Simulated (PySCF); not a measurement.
PySCF job for B(H)3(NH3) (BH6N), SMILES B.N (of its parts, which are bonded in the computed structure), neutral, multiplicity 1, B3LYP/pcSseg-2. Coordinates come from a r2SCAN-D4/def2-TZVP optimisation.

```python
import numpy as np
from pyscf import gto, scf, dft
from pyscf.prop.nmr import rks as nmr

mol = gto.M(
    atom='''
    B     0.00000000   -0.00000000    0.92524268
    H    -0.00000000   -1.16946111    1.23912366
    H     1.01278304    0.58473056    1.23912367
    H    -1.01278303    0.58473056    1.23912367
    N    -0.00000000    0.00000000   -0.72490071
    H    -0.82131470   -0.47418627   -1.08975982
    H     0.82131471   -0.47418627   -1.08975982
    H    -0.00000000    0.94837254   -1.08975982
    ''',
    basis='pcSseg-2',
    charge=0,
    spin=0,
    max_memory=1600,
    verbose=3,
)
mf = dft.RKS(mol, xc='b3lyp')
mf.grids.level = 3
mf.conv_tol = 1e-10
mf.max_cycle = 100
mf.kernel()
n = nmr.NMR(mf)
n.verbose = 2
n.max_cycle_cphf = 60
sigma = n.kernel()
print('atom   isotropic/ppm   span/ppm')
for i, s in enumerate(sigma):
    w = np.linalg.eigvalsh((s + s.T) / 2)
    print(f'{mol.atom_symbol(i):2s}{i + 1:3d} {w.mean():14.3f} {w[2] - w[0]:11.3f}')
```

Program output:

```
converged SCF energy = -83.2615435134039
atom   isotropic/ppm   span/ppm
B   1        119.486      38.359
H   2         29.484       5.686
H   3         29.485       5.686
H   4         29.485       5.686
N   5        223.316      12.370
H   6         28.931      15.200
H   7         28.931      15.200
H   8         28.931      15.200
```

The calculation finished and met its thresholds.
